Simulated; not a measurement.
Results of a calculation; reference values are marked as such.
Orbital eigenvalues (eV) of the nobelium ion No+, [Rn] 5f14 7s1, at several levels of relativity; Dirac values are averaged over j with weights 2j + 1. Spin-unpolarised spherical Kohn-Sham, PBEsol, point nucleus unless stated (finite: rms radius 5.8989 fm), a radial shooting solver on a logarithmic mesh with Libxc functionals. A level marked "c x" has the speed of light scaled by that factor.

shell	non-rel.	scalar-rel., finite nucleus	Dirac	Dirac, c x 1.5	change of magnitude, last against first (%)
4p	-1366.8	-1527.1	-1564.9	-1440.6	+5.40
4d	-1078.9	-1076.3	-1071.1	-1077.4	-0.14
4f	-675.40	-626.20	-622.12	-653.27	-3.28
5s	-332.71	-478.95	-478.06	-382.95	+15.10
5p	-269.36	-309.35	-319.87	-287.76	+6.83
5d	-156.38	-153.53	-152.67	-154.98	-0.90
6s	-46.518	-70.814	-70.733	-54.065	+16.22
6p	-29.613	-32.758	-34.712	-31.055	+4.87
5f	-21.827	-12.873	-12.621	-17.665	-19.07
7s	-7.9537	-9.7476	-9.8024	-8.5059	+6.94
6d (empty)	-7.5105	-6.0034	-6.0543	-6.8088	-9.34
7p (empty)	-5.3012	-5.0820	-5.2278	-5.2494	-0.98

Time and hardware: 4 timed runs behind this took 0.15 to 0.24 s of wall time each, on one thread (processor not recorded).
